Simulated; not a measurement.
The protactinium ion Pa12+, 79 electrons, occupied as [Xe] 4f14 5d10 6s1.

All-electron calculation, non-relativistic Kohn-Sham, BLYP, spin-polarised, spherical densities, point nucleus; open shells are filled with parallel spins first (spin-orbit coupling, left out, can overturn this in heavy ions); relativity is left out, which matters for an element this heavy. Program: a radial shooting solver on a logarithmic mesh with Libxc functionals.

Energy parts (hartree):
part                       energy
total                 -24977.6154
kinetic                24973.5892
electron-nucleus      -58735.5581
Hartree                 9206.6196
exchange-correlation    -422.2661

Orbitals (lengths in bohr, moments of r in powers of bohr):
| orbital | occ. | eigenvalue (hartree) | <r^4> |
|---|---|---|---|
| 1s up | 1 | -3615.359 | 3.426e-07 |
| 1s down | 1 | -3615.356 | 3.426e-07 |
| 2s up | 1 | -630.7463 | 0.00005372 |
| 2s down | 1 | -630.7448 | 0.00005373 |
| 2p up | 3 | -610.2110 | 0.00003332 |
| 2p down | 3 | -610.2094 | 0.00003332 |
| 3s up | 1 | -163.0573 | 0.001735 |
| 3s down | 1 | -163.0556 | 0.001735 |
| 3p up | 3 | -153.0405 | 0.001507 |
| 3p down | 3 | -153.0388 | 0.001507 |
| 3d up | 5 | -134.3197 | 0.0009650 |
| 3d down | 5 | -134.3181 | 0.0009650 |
| 4s up | 1 | -45.55792 | 0.03390 |
| 4s down | 1 | -45.55497 | 0.03390 |
| 4p up | 3 | -40.95847 | 0.03498 |
| 4p down | 3 | -40.95544 | 0.03497 |
| 4d up | 5 | -32.39045 | 0.03668 |
| 4d down | 5 | -32.38737 | 0.03667 |
| 4f up | 7 | -20.55100 | 0.03840 |
| 4f down | 7 | -20.54797 | 0.03838 |
| 5s up | 1 | -14.73750 | 0.5823 |
| 5s down | 1 | -14.72911 | 0.5804 |
| 5p up | 3 | -12.95578 | 0.6965 |
| 5p down | 3 | -12.94627 | 0.6932 |
| 5d up | 5 | -9.82993 | 1.067 |
| 5d down | 5 | -9.81628 | 1.057 |
| 6s up | 1 | -6.65614 | 7.625 |
| 6s down | 0 | -6.61005 | 7.712 |
| 6p up | 0 | -5.99574 | 9.624 |
| 6p down | 0 | -5.95264 | 9.785 |
| 7s up | 0 | -3.85265 | 55.60 |

The highest occupied level is 6s up at -181.12 eV. Virial ratio -V/T = 2.00016. The spin density at the nucleus is 120.8 e/bohr^3 (1s 0.2, 2s 0.1, 3s 0.0, 4s 0.0, 5s -0.3, 6s 120.7).

Timing: the run behind this needed 0.48 s of wall time on one thread (processor not recorded).
